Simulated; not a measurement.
Input:

Input:
```yaml
crystal:
  periodic: [false, false, false]
  atoms:
    - {symbol: W, position_ang: [0.00432352, -0.01620327, 0.00235466]}
    - {symbol: H, position_ang: [0.67534237, 1.52778282, 0.42717042]}
    - {symbol: H, position_ang: [-0.32034178, 0.43507741, 1.64420452]}
    - {symbol: H, position_ang: [-0.88043414, -1.41661366, 0.71390872]}
    - {symbol: H, position_ang: [1.63469902, -0.19174819, -0.61143174]}
    - {symbol: H, position_ang: [-0.03956297, 1.07968962, -1.34364703]}
    - {symbol: H, position_ang: [-1.38964281, -0.23514632, -1.00444950]}
basis:
  gaussian:
    orbitals: def2-TZVPD
hamiltonian:
  xc: {name: wB97X-V}
```

**Question.** Predict the final energy.

**Answer.** -70.49344 Eh (wB97X-V/def2-TZVPD). The basis has 97 functions.

This state (charge 0, singlet) is run at the relaxed geometry of the species with charge -1 and multiplicity 2.
